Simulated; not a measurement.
Task: Spin polarisation of the 5s1 shell in Ag. Start: [Kr] 4d10 5s(up 0.5, down 0.5); electrons of 5s are moved from spin down to spin up, other shells keep equal spins. Method: non-relativistic Kohn-Sham, SCAN, spin-polarised, spherical densities, point nucleus; meta-GGA in the generalised Kohn-Sham scheme; computed with a radial shooting solver on a logarithmic mesh with Libxc functionals. Estimate the energy gained and the exchange splitting at a moment of 0.75 Bohr magnetons.

Result: At moment 0.75 the spin-polarisation energy is -0.254 eV and the 5s exchange splitting 1.261 eV, that is 1.682 eV per Bohr magneton; E = -I m^2/4 would give I = 1.807 eV.

Timing: of two timed runs behind this, the shorter needed 0.25 s of wall time and the longer 0.5 s, on one thread (processor not recorded).
